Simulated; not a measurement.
Fl, 114 electrons, occupied as [Rn] 5f14 6d10 7s1 7p3 (a chosen configuration; the ground configuration is not known). Calculated with a radial shooting solver on a logarithmic mesh with Libxc functionals: scalar-relativistic Kohn-Sham, PBE, spin-polarised, spherical densities, point nucleus; open shells are filled with parallel spins first (spin-orbit coupling, left out, can overturn this in heavy ions).

X-ray form factor f0, the Fourier transform of the density (f0(0) = 114):

sin(theta)/lambda (1/angstrom)  f0 (electrons)
0.05                                   112.331
0.1                                    108.186
0.15                                   103.006
0.2                                     97.619
0.25                                    92.330
0.3                                     87.268
0.4                                     78.087
0.5                                     70.286
0.6                                     63.720
0.8                                     53.354
1                                       45.603
1.25                                    38.509
1.5                                     33.321
2                                       25.579

The calculation behind this took 0.57 s of wall time on one thread (processor not recorded).
